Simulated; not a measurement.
Results at the PBE0-D4/def2-TZVP geometry: LUMO energy (PBE/def2-TZVPP) -2.04 eV; HOMO energy (ωB97M-V/def2-TZVPP) -10.87 eV; size of the dipole moment (ωB97M-V/def2-TZVPP) 2.15 D.

Each molecule was computed in one conformer, which needn't be the lowest.

Which molecule gave them?
A. `F[C@H]1[SiH2][C@@H]1F`
B. `C=C[SiH](F)F`
C. `F[C@H]1C[Si@@H]1F`
D. `N#C[Si](C#N)(C#N)C#N`

B. The others give `N#C[Si](C#N)(C#N)C#N`: -3.95, -13.67, 0.01; `F[C@H]1[SiH2][C@@H]1F`: -1.30, -9.73, 2.17; `F[C@H]1C[Si@@H]1F`: -0.92, -9.58, 1.15.

Wall times of runs on species here: PBE0-D4/def2-TZVP vibrational analysis (4 runs), 1.9 to 3.5 min each. They ran on 2 threads of AMD EPYC 7R13 or Arm Neoverse V1 (where recorded), plus one NVIDIA H100 GPU for one of the runs. Some shared hosts and GPUs; development build.
